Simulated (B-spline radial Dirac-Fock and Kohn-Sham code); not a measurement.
# X-ray lines that fill the 2p1/2 vacancy in No⁺

System: nobelium as No⁺ in the configuration [Rn] 5f14 6d1 (not the ground configuration).

Input of the calculation (task.json; shells as n, l, electrons):

```json
{"items": [{
  "Z": 102,
  "q": 1,
  "cfg": [[1, 0, 2], [2, 0, 2], [2, 1, 6], [3, 0, 2], [3, 1, 6], [3, 2, 10], [4, 0, 2], [4, 1, 6], [4, 2, 10], [4, 3, 14], [5, 0, 2], [5, 1, 6], [5, 2, 10], [5, 3, 14], [6, 0, 2], [6, 1, 6], [6, 2, 1]],
  "A": 259,
  "rrms": 5.8989,
  "do": ["binding", "quiet", "decay"],
  "holes": ["K", "L1", "L2", "L3", "M1", "M2", "M3", "M4", "M5", "N1", "N2", "N3", "N4", "N5", "N6", "N7"]
}]}
```

Run with: `python xray_run.py task.json out`

Calculated with a radial atomic solver, using one-electron (LDA, Dirac) transition rates at Dirac-Fock energies.

| line | multipole | energy (eV) | width (meV) | share (%) |
| --- | --- | --- | --- | --- |
| L2-M1 | E1 | 20572.1 | 153 | 2.15 |
| L2-M3 | E2 | 22544.3 | 9.39 | 0.132 |
| L2-M4 | E1 | 23225.7 | 5270 | 74.3 |
| L2-N1 | E1 | 26153.1 | 43.4 | 0.612 |
| L2-N3 | E2 | 26782.6 | 3.06 | 0.0432 |
| L2-N4 | E1 | 27107.5 | 1290 | 18.2 |
| L2-N6 | E2 | 27610.6 | 10.4 | 0.147 |
| L2-O1 | E1 | 27762.3 | 12.3 | 0.173 |
| L2-O4 | E1 | 28089.1 | 290 | 4.09 |
| L2-P1 | E1 | 28188.0 | 2.46 | 0.0346 |
| L2-P4 | E1 | 28257.9 | 1.77 | 0.0249 |

The listed lines hold 99.9 % of the radiative rate. The radiative width is 7.09 eV in the length form and 7.28 eV in the velocity form; the two differ because the transition energies are not eigenvalue differences of the potential that gave the orbitals.
